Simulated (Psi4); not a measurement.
C₄H₉ (SMILES [CH2]CCC), doublet, at a GFN2-xTB geometry.

The Psi4 input:
```
memory 2 GB

molecule mol {
0 2
C     0.637305    1.870053   -0.013944
C     0.720085    0.402568   -0.007129
C    -0.680967   -0.259710    0.006131
C    -0.578777   -1.778271    0.013066
H    -1.570814   -2.224755    0.022342
H     0.521816    2.413063    0.904085
H     0.508790    2.403784   -0.935675
H    -0.039361   -2.121966    0.893137
H    -0.051852   -2.130863   -0.871042
H     1.245726    0.047094   -0.897555
H     1.258307    0.056056    0.879305
H    -1.235493    0.070423   -0.874191
H    -1.222996    0.079324    0.890842
}

set {
  basis 3-21g
  reference uks
}

energy('b3lyp')
print_variables()
```

What does this run give for the nuclear repulsion energy, total energy, number of basis functions, dipole moment, <S^2>?


```yaml
nuclear_repulsion_energy: 123.6948 Eh
total_energy: -156.9296 Eh
number_of_basis_functions: 54
dipole_moment: 0.32 D
"<S^2>": 0.753
```

These values belong to the state on which the SCF converged, which isn't shown to be the lowest.
